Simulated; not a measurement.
One geometry of C₁₀HCo₃O₉ (relaxed from a model of Co3(CO)9(mu3-CH), whose bonding it doesn't keep), several levels of theory.

```yaml
crystal:
  periodic: [false, false, false]
  atoms:
    - {symbol: C, position_ang: [0.851452, -0.558440, 0.747576]}
    - {symbol: H, position_ang: [1.595291, -1.047264, 1.400831]}
    - {symbol: Co, position_ang: [0.937044, 1.034793, -0.289405]}
    - {symbol: C, position_ang: [2.595424, 1.389477, 0.197671]}
    - {symbol: O, position_ang: [3.682446, 1.622012, 0.517760]}
    - {symbol: C, position_ang: [0.483400, 2.381408, -1.398060]}
    - {symbol: O, position_ang: [0.212431, 3.252350, -2.106388]}
    - {symbol: C, position_ang: [1.278483, -0.136944, -1.815202]}
    - {symbol: O, position_ang: [1.920626, -0.189803, -2.792952]}
    - {symbol: Co, position_ang: [-0.046509, -1.167961, -0.815691]}
    - {symbol: C, position_ang: [-1.555807, -1.547536, 0.364717]}
    - {symbol: O, position_ang: [-2.399934, -2.341736, 0.531666]}
    - {symbol: C, position_ang: [0.752028, -2.741385, -0.796592]}
    - {symbol: O, position_ang: [1.275958, -3.772620, -0.784507]}
    - {symbol: C, position_ang: [-1.130804, -1.213747, -2.254550]}
    - {symbol: O, position_ang: [-1.820454, -1.260386, -3.179714]}
    - {symbol: Co, position_ang: [-0.885601, 0.129428, 1.109681]}
    - {symbol: C, position_ang: [-0.819714, -0.305620, 2.818388]}
    - {symbol: O, position_ang: [-0.776552, -0.591407, 3.938464]}
    - {symbol: C, position_ang: [-0.031286, 1.885339, 1.178902]}
    - {symbol: O, position_ang: [-0.077984, 2.894023, 1.771743]}
    - {symbol: C, position_ang: [-2.500427, 0.898530, 0.888989]}
    - {symbol: O, position_ang: [-3.539511, 1.387477, 0.766695]}
basis:
  gaussian: {orbitals: def2-TZVP, fitting: {mean_field: def2-universal-jkfit}, initial_orbitals: start.molden}
hamiltonian: {xc: {name: wB97M-V}}
scf: {omitted_lower_state_checks: [starts]}
output: {orbitals: {seedname: orbitals}}
```

The file start.molden holds the orbitals of an earlier run on this structure, at another level or in another basis.

```sh
$ dft run in.yaml --threads 2 --pin off --events-out ev --progress --plain --max-ram 32768MiB --backend cuda --devices 0, --max-vram 18GiB
```

Shortened log:

```
Functional definition: wB97M-V
2253 factors; integrals over basis functions are off by at most 8.7e-1 eV
2253 factors; integrals over basis functions are off by at most 3.7e-7 eV
mean field evaluation 1: about -141692.8478 eV, gradient 2.3e1 eV
mean field evaluation 2: about -141693.2317 eV, gradient 6.7e-1 eV
mean field evaluation 4: about -141693.2740 eV, gradient 1.3e-1 eV
mean field evaluation 8: about -141693.2741 eV, gradient 1.9e-5 eV
mean field -141693.27406574 eV, -5207.1317787654 hartree, gradient 1.9e-5 eV, S^2 0.000000; 0 other end points of the search recorded, 0 dependent functions left out
reference -141693.27413320 eV, -5207.1317812445 hartree; 107, 107 occupied and 623, 623 virtual orbitals, 2253 factors
Total energy: -141693.27413320 eV, -5207.1317812445 hartree
Checks for a lower state left out: starts
```

Hardware: 2 threads of AMD EPYC 7R13 on a shared host and a share (18 GiB) of an NVIDIA H100 80GB HBM3. Wall time 13 s, peak host memory 1.3 GiB.

The first input with `hamiltonian: {xc: r2scan, dispersion: d4}` (abridged; 7 s):

```
Functional definition: r2SCAN
mean field -141696.08541241 eV, -5207.2350938497 hartree, gradient 2.2e-5 eV, S^2 0.000000
Total energy: -141696.44453138 eV, -5207.2482912286 hartree
Checks for a lower state left out: starts
```

Geometry: PBE-D4/def2-SVP.

Single mean-field runs in def2-TZVP are fitted with def2-universal-jkfit. The restricted singlet is unstable towards broken spin symmetry in Hartree–Fock (as tested in another run); at ωB97M-V/def2-TZVP, r2SCAN-D4/def2-TZVP this wasn't settled.
